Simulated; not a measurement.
`C[SiH2][SiH2]N` + HCl → `C[SiH2][SiH2]Cl` + NH₃  (ligand exchange at the Si–N bond)

Calculated with an electronic-structure code (gas phase, PBE0-D4/def2-TZVP geometries, no zero-point term in ΔE). CCSD(T)/CBS adds triple-zeta CCSD(T) − MP2 to the extrapolated MP2 energy (def2 sets, frozen cores). This one scheme is used for every species. Each species was taken in one conformer, which may not be the lowest.

| level | ΔE (kJ/mol) |
| --- | --- |
| CCSD(T)/def2-SVP | -53.1 |
| CCSD/def2-TZVPP | -53.6 |
| MP2/def2-QZVPP | -59.6 |
| MP2/CBS(def2) | -61.5 |

**Question.** What does CCSD(T)/CBS give? (Best estimate.)

**Answer.** The program gave: -58.2 kJ/mol. The listed levels differ from it by 5.1, 4.6, -1.4, -3.3 kJ/mol.

Largest T1 diagnostic among the species: 0.011.

Leaving LDA and LC-ωPBE aside and taking each functional with its dispersion term where it has one, the values, not all of them listed here, spread over 6.6 kJ/mol, from HSE06-D4 to CAM-B3LYP-D4. LDA lies +7.6 kJ/mol from PBE without D4. At CCSD(T), def2-SVP lies +5.1 kJ/mol from the extrapolated value and def2-TZVPP +4.1 kJ/mol.

CCSD(T)/CBS has its own doubt, a few kJ/mol and more with outer-core shells, so smaller differences from it don't rank the levels.

Wall times of runs on species here (2 to 13 atoms): PBE0-D4/def2-TZVPP single point (4 runs), 0.2 to 8.5 s each; PBE0-D4/def2-TZVP vibrational analysis (4 runs), 1.5 s to 7.8 min each. They ran on 2 to 4 threads of AMD EPYC 7R13 or Arm Neoverse V2 (where recorded). Some hosts were shared with other jobs. The program was a development build.
